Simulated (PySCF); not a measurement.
Removing the step error of a finite difference

System: cadmium atom (Cd), singlet (core potentials on Cd). Level: CAMB3LYP/def2-TZVP, polarisability in PySCF. Sums are taken with unrounded values, so a last digit can differ.

Second differences of the energy in a field along z gave a polarisability along z of 47.320 bohr³ at step 0.005 and 47.193 bohr³ at step 0.02 (atomic units).

Task: Extrapolate to zero step.

Result: The leading error of a symmetric difference goes as h², so A(h) = A0 + c h². Then c = (47.193 - (47.320))/(0.02² - 0.005²) = -340 (atomic units) and A0 = 47.320 - c × 0.005² = 47.329 bohr³. The analytic value from the same program and level is 47.329 bohr³: the smaller step missed it by -0.009, the extrapolation by 0.000.
